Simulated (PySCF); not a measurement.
One of the candidates below gave these computed data.

All candidates are C5H6N2O.

- Triplet: lowest triplet excitation (Tamm–Dancoff): 3.61 eV [TDA PBE0/def2-SVPD]
- Polarisability: 75.4 au [PBE0/def2-SVPD]
- Dipole: 1.70 D [PBE0/def2-SVPD]
- UV, first state: lowest singlet excitation: 4.31 eV (288 nm, f = 0.004) [TDDFT PBE0/def2-SVPD]
- 1H NMR: chemical shifts (computed TMS as zero) by class: 8.56 (1 H), 8.45 (1 H), 8.39 (1 H), 4.15 (3 H) ppm [GIAO PBE0/pcSseg-1]
- 13C NMR: chemical shifts (computed TMS as zero) by class: 167.6 (1 C), 147.6 (1 C), 142.1 (1 C), 140.1 (1 C), 55.9 (1 C) ppm [GIAO PBE0/pcSseg-1]
- NMR, other nuclei: isotropic shieldings of nuclei other than C and H, by class: -121 (1 N), -51 (1 N), 211 (1 O) ppm [GIAO PBE0/pcSseg-1]
- Rotational structure: rotational constants A, B, C: 5.416, 1.691, 1.299 GHz [GFN2-xTB]
- UV, strongest line: among the 6 lowest singlet transitions: S5 at 6.13 eV (202 nm, f = 0.230) [TDDFT PBE0/def2-SVPD]

Gas-phase values; electronic properties from PySCF, density fitting. Levels stand in brackets. One conformer (not necessarily the lowest) at the GFN2-xTB geometry, without solvent, vibrations or thermal averaging. NMR values are class means; diastereotopic atoms form classes of their own.

Question: Which candidate is it?
A. `C=CCc1ncno1`
B. `COc1ccnnc1`
C. `COc1cnccn1`
D. `N#C[C@@H]1CNC(=O)C1`
E. `Cn1ccc(C=O)n1`

Answer: C. It is `COc1cnccn1`. Numbering: `[CH3:1][O:2][c:3]1[cH:4][n:5][cH:6][cH:7][n:8]1`. Its formula, C5H6N2O, gives 4 degrees of unsaturation: 1 ring and 3 π bonds in the structure found (Kekulé form). 5 carbons fall into 5 classes; from least to most shielded: aromatic carbon bearing oxygen [C3] (167.6 ppm), aromatic CH next to a ring nitrogen [C7] (147.6 ppm), aromatic CH next to a ring nitrogen [C6] (142.1 ppm), aromatic CH next to a ring nitrogen [C4] (140.1 ppm), methoxy carbon [C1] (55.9 ppm). Hydrogen classes from least to most shielded: 1 H on an aromatic CH next to a ring nitrogen, C4 (8.56 ppm), 1 H on an aromatic CH next to a ring nitrogen, C6 (8.45 ppm), 1 H on an aromatic CH next to a ring nitrogen, C7 (8.39 ppm), 3 H on a methoxy carbon, C1 (4.15 ppm). The other shieldings belong to: -121 ppm, pyridine-type nitrogen [N5]; -51 ppm, pyridine-type nitrogen [N8]; 211 ppm, aryl ether oxygen [O2]. S1 is mainly HOMO−1→LUMO (weight 0.99); the largest Löwdin shares of the orbital it empties are 0.35 on a pyridine-type nitrogen, 0.20 on a pyridine-type nitrogen, 0.10 on an aromatic CH next to a ring nitrogen and 0.09 on an aromatic CH next to a ring nitrogen, of the orbital it fills 0.25 on a pyridine-type nitrogen, 0.21 on a pyridine-type nitrogen, 0.18 on an aromatic CH next to a ring nitrogen and 0.14 on an aromatic CH next to a ring nitrogen. The optimised geometry has point group Cs and is an asymmetric top.

The others, at the same levels:
- `COc1ccnnc1` fails: its computed 13C shifts are 163.9 (1 C), 154.6 (1 C), 148.6 (1 C), 108.6 (1 C), 55.2 (1 C) ppm, 1H shifts are 9.33 (1 H), 9.29 (1 H), 6.57 (1 H), 3.96 (3 H) ppm and smallest rotational constant is 1.242 GHz (against 1.299 GHz).
- `C=CCc1ncno1` fails: its computed 13C shifts are 185.0 (1 C), 163.2 (1 C), 141.5 (1 C), 126.4 (1 C), 37.5 (1 C) ppm, 1H shifts are 8.36 (1 H), 6.26 (1 H), 5.72 (1 H), 5.51 (1 H), 3.84 (2 H) ppm and lowest singlet excitation is 6.00 eV (207 nm, f = 0.004) (against 4.31 eV).
- `Cn1ccc(C=O)n1` fails: its computed 13C shifts are 191.1 (1 C), 157.6 (1 C), 135.3 (1 C), 113.6 (1 C), 40.0 (1 C) ppm, 1H shifts are 10.22 (1 H), 7.31 (1 H), 7.07 (1 H), 4.04 (3 H) ppm and rotational constant A is 6.796 GHz (against 5.416 GHz).
- `N#C[C@@H]1CNC(=O)C1` fails: its computed 13C shifts are 172.5 (1 C), 124.8 (1 C), 48.3 (1 C), 37.1 (1 C), 24.1 (1 C) ppm, 1H shifts are 4.15 (1 H), 3.71 (1 H), 3.67 (1 H), 3.07 (1 H), 2.51 (1 H), 2.50 (1 H) ppm and smallest rotational constant is 1.139 GHz (against 1.299 GHz).

Each candidate is one conformer, not necessarily the lowest. Dipoles, sizes and rotational constants follow the conformer. The torsions of the flexible species, by atom-mapped SMILES:
- `[CH3:1][O:2][c:3]1[cH:4][n:5][cH:6][cH:7][n:8]1`: C1–O2–C3–C4 179°
- `[CH3:1][O:2][c:3]1[cH:4][cH:5][n:6][n:7][cH:8]1`: C1–O2–C3–C4 1°
- `[CH2:1]=[CH:2][CH2:3][c:4]1[n:5][cH:6][n:7][o:8]1`: C1–C2–C3–C4 112°, C2–C3–C4–N5 81°
- `[CH3:1][n:2]1[cH:3][cH:4][c:5]([CH:6]=[O:7])[n:8]1`: C4–C5–C6–O7 0°

The conformers of `N#C[C@@H]1CNC(=O)C1` aren't listed.

Wall time of the runs with 14 atoms in the input: PBE0/pcSseg-1 NMR shielding (5 runs), 16 to 23 s each; TDDFT PBE0/def2-SVPD (2 runs), 28 to 36 s each. They ran on one thread of Arm Neoverse V1 or Arm Neoverse V2 (where recorded). This isn't a like-for-like benchmark. Some hosts were shared with other jobs, which can slow a run.
